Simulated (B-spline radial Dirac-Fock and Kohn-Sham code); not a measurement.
## Electron momentum distribution of Ra³¹⁺: Compton profiles

System: radium as Ra³¹⁺, [Kr] 4d10 4f11.

Model: the impulse approximation on Dirac-Fock densities. Program: a radial finite-basis atomic code. pz is in atomic units of momentum; subshell profiles are per electron, for a selection of subshells; open shells are spread over both j values by their weights.

| pz | J total | J 4s1/2 | J 4d5/2 | J 4f5/2 | J 4f7/2 |
| --- | --- | --- | --- | --- | --- |
| 0 | 2.638 | 0.120 | 0.0618 | 0.0472 | 0.0477 |
| 0.68 | 2.628 | 0.116 | 0.0618 | 0.0472 | 0.0477 |
| 1 | 2.616 | 0.111 | 0.0618 | 0.0472 | 0.0477 |
| 1.5 | 2.588 | 0.101 | 0.0618 | 0.0472 | 0.0477 |
| 2.2 | 2.528 | 0.0824 | 0.0616 | 0.0472 | 0.0477 |
| 3.2 | 2.398 | 0.0548 | 0.0603 | 0.0471 | 0.0476 |
| 4.7 | 2.106 | 0.0253 | 0.0537 | 0.0458 | 0.0463 |
| 6.8 | 1.592 | 0.0134 | 0.0346 | 0.0393 | 0.0394 |
| 10 | 0.9569 | 0.0116 | 0.00992 | 0.0227 | 0.0224 |
| 15 | 0.4887 | 0.00292 | 0.00265 | 0.00640 | 0.00616 |
| 22 | 0.2299 | 0.00130 | 0.00208 | 0.000934 | 0.000874 |
| 32 | 0.09585 | 0.000576 | 0.000603 | 7.36e-05 | 6.61e-05 |
| 47 | 0.03454 | 6.10e-05 | 7.07e-05 | 3.12e-06 | 2.61e-06 |
| 69 | 0.01182 | 3.92e-05 | 4.58e-06 | < 1e-6 | < 1e-6 |
| 100 | 0.004014 | 2.13e-05 | < 1e-6 | < 1e-6 | < 1e-6 |
| 150 | 0.001092 | 6.03e-06 | < 1e-6 | < 1e-6 | < 1e-6 |

J(0) = 2.638. The 4d5/2 subshell gives the largest part, 14 %.

Mean momentum ⟨p⟩ by subshell (a.u.): 1s1/2 102, 2s1/2 36.5, 2p1/2 47.5, 2p3/2 39.2, 3s1/2 18.2, 3p1/2 21.7, 3p3/2 19.3, 3d3/2 23.1, 3d5/2 22.4, 4s1/2 9.91, 4p1/2 11.2, 4p3/2 10.2, 4d3/2 11.5, 4d5/2 11.2, 4f5/2 12.3, 4f7/2 12.2.

Values without a named source are computed, but for edge energies of neutral atoms, which are taken from tables.
